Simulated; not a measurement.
Ta22+, 51 electrons, occupied as [Ar] 3d10 4s2 4p5.75 4d10 4f5 5d0.25 (fractional occupations, a model configuration). Method: scalar-relativistic Kohn-Sham, LDA (Slater exchange, Perdew-Wang correlation), spin-unpolarised, spherical densities, point nucleus; computed with a radial shooting solver on a logarithmic mesh with Libxc functionals.

Local quantities along the radius. ELF = 1/(1 + alpha^2) is the electron localisation function; alpha = (tau - tau_W)/tau_unif compares the Pauli kinetic energy density with that of the uniform gas. tau is taken from the large components.

```
   r/bohr * ELF (the largest magnitude, 0.999, reaches the edge; | marks zero)
 0.001029 |                                                      *
 0.001179 |                                                      *
  0.00134 |                                                      *
 0.001535 |                                                      *
 0.001745 |                                                      *
 0.001999 |                                                      *
  0.00229 |                                                      *
 0.002603 |                                                      *
 0.002982 |                                                      *
 0.003417 |                                                      *
 0.003883 |                                                      *
 0.004449 |                                                      *
 0.005097 |                                                      *
 0.005793 |                                                      *
 0.006637 |                                                      *
 0.007543 |                                                     *
 0.008642 |                                                     *
 0.009901 |                                                    *
  0.01125 |                                                   *
  0.01289 |                                                 *
  0.01477 |                                            *
  0.01679 |                                      *
  0.01923 |                             *
  0.02204 |                      *
  0.02504 |                  *
  0.02869 |                 *
  0.03261 |                    *
  0.03736 |                          *
   0.0428 |                                 *
  0.04865 |                                      *
  0.05574 |                                        *
  0.06386 |                                      *
  0.07258 |                                  *
  0.08315 |                          *
   0.0945 |                    *
   0.1083 |                   *
    0.124 |                        *
    0.141 |                                *
   0.1615 |                                      *
   0.1851 |                                       *
   0.2103 |                                  *
    0.241 |                      *
   0.2761 |             *
   0.3138 |              *
   0.3595 |                          *
   0.4086 |                                    *
   0.4681 |                                        *
   0.5363 |                                       *
   0.6095 |                                  *
   0.6983 |                       *
      0.8 |          *
   0.9093 |  *
    1.042 |*
    1.193 *
    1.356 *
    1.554 *
    1.766 *
    2.024 *
    2.318 *
```

On this mesh the ELF has minima near r = 0.029, 0.11, 0.28 bohr, which separate the shells, and maxima near 0.056 (0.74), 0.19 (0.73), 0.47 (0.75).

Timing: the run behind this took 0.14 s on one thread (processor not recorded).
